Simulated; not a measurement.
The gradient vanishes at this geometry of ammonia borane (point group C3v).

```xyz
8

B     -0.8357     0.1148    -0.0223
N      0.7973    -0.1095     0.0212
H     -1.2853    -0.9119    -0.4980
H     -1.0042     1.0907    -0.7307
H     -1.1633     0.2953     1.1365
H      1.1733    -0.2746    -0.9168
H      1.0447    -0.9156     0.6023
H      1.2730     0.7107     0.4077
```
Charge 0, spin multiplicity 1.

**Question.** Minimum or saddle, according to PBE-D3(BJ)/def2-TZVP, restricted?

**Answer.** Minimum. Modes (cm⁻¹): 270, 634, 634, 674, 1039, 1039, 1142, 1142, 1146, 1288, 1617, 1617 (the lowest ones). The finite-difference Hessian keeps the D3 coordination weights fixed.
